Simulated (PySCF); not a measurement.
Species: C7H14OS.
Numbering: `[CH3:1][C@@H:2]1[CH2:3][CH2:4][CH2:5][S@@:6](=[O:7])[CH2:8][CH2:9]1` (hydrogens: H10, H11, H12 on C1; H13 on C2; H14, H15 on C3; H16, H17 on C4; H18, H19 on C5; H20, H21 on C8; H22, H23 on C9)

The same species was optimised twice, with GFN2-xTB and with PBE0-D3(BJ)/def2-SVP (PySCF), and the same property calculations (PySCF, gas phase) were run on both structures.

```tsv
coordinate	GFN2-xTB	PBE0-D3(BJ)/def2-SVP	change
S6=O7 (Å)	1.465	1.505	+0.040
C5–S6 (Å)	1.857	1.830	-0.027
S6–C8 (Å)	1.857	1.830	-0.027
C1–C2 (Å)	1.529	1.525	-0.004
C2–C3 (Å)	1.538	1.539	+0.001
C4–C5 (Å)	1.520	1.520	0.000
C3–C4 (Å)	1.530	1.529	-0.001
C8–C9 (Å)	1.517	1.516	-0.001
C2–C9 (Å)	1.534	1.533	-0.001
S6–C8–C9 (°)	113.9	117.5	+3.6
C4–C5–S6 (°)	111.4	114.8	+3.4
C2–C9–C8 (°)	114.7	117.8	+3.1
C3–C4–C5 (°)	113.4	116.3	+2.9
C2–C3–C4 (°)	114.6	117.0	+2.4
C3–C2–C9 (°)	111.5	112.2	+0.7
C5–S6–O7 (°)	104.8	105.3	+0.5
C1–C2–C3 (°)	110.1	110.3	+0.2
```

Rotational constants: A = 2460, B = 1013, C = 790.9 MHz (GFN2-xTB) against A = 2493, B = 971.3, C = 762.6 MHz (PBE0-D3(BJ)/def2-SVP). Point groups within 0.08 Å: C1 and C1.

On the GFN2-xTB structure: HOMO (eV) -6.33 [PBE0/pcSseg-1]; LUMO (eV) 0.85 [PBE0/pcSseg-1]; dipole (D) 4.40 [PBE0/pcSseg-1]; GIAO shielding of C1 (ppm) 159.5 [PBE0/pcSseg-1]; GIAO shielding of C2 (ppm) 151.6 [PBE0/pcSseg-1]; GIAO shielding of C3 (ppm) 149.0 [PBE0/pcSseg-1]; GIAO shielding of C4 (ppm) 161.9 [PBE0/pcSseg-1]; GIAO shielding of C5 (ppm) 122.2 [PBE0/pcSseg-1]; GIAO shielding of S6 (ppm) 171.7 [PBE0/pcSseg-1]; GIAO shielding of O7 (ppm) 283.7 [PBE0/pcSseg-1]; GIAO shielding of C8 (ppm) 116.9 [PBE0/pcSseg-1].

What do these properties become on the PBE0-D3(BJ)/def2-SVP structure?

```
                                    property          level  on GFN2-xTB  on PBE0-D3(BJ)/def2-SVP  change
                                   HOMO (eV)  PBE0/pcSseg-1        -6.33                    -6.34   -0.01
                                   LUMO (eV)  PBE0/pcSseg-1         0.85                     0.80   -0.05
                                  dipole (D)  PBE0/pcSseg-1         4.40                     4.73   +0.33
energy, GFN2-xTB geometry as zero (kcal/mol)  PBE0/pcSseg-1          0.0                     -3.7    -3.7
                  GIAO shielding of C1 (ppm)  PBE0/pcSseg-1        159.5                    157.6    -1.9
                  GIAO shielding of C2 (ppm)  PBE0/pcSseg-1        151.6                    152.0    +0.4
                  GIAO shielding of C3 (ppm)  PBE0/pcSseg-1        149.0                    147.1    -1.9
                  GIAO shielding of C4 (ppm)  PBE0/pcSseg-1        161.9                    161.4    -0.5
                  GIAO shielding of C5 (ppm)  PBE0/pcSseg-1        122.2                    122.5    +0.3
                  GIAO shielding of S6 (ppm)  PBE0/pcSseg-1        171.7                    186.1   +14.4
                  GIAO shielding of O7 (ppm)  PBE0/pcSseg-1        283.7                    270.4   -13.3
                  GIAO shielding of C8 (ppm)  PBE0/pcSseg-1        116.9                    118.7    +1.8
```

The heavy atoms differ by 0.078 Å rms after alignment. Among bonds between heavy atoms S6=O7 changes most (+0.040 Å). Changes are differences of the printed values. Neither structure is proved a minimum here.

Wall times with 23 atoms in the input: PBE0/pcSseg-1 NMR shielding (2 runs), 54 to 62 s each; PBE0-D3(BJ)/def2-SVP geometry optimisation, 4.4 min. They ran on one thread of Arm Neoverse V1 (where recorded). The times give a sense of scale, and aren't a controlled comparison. Some hosts were shared, so the times are rough.
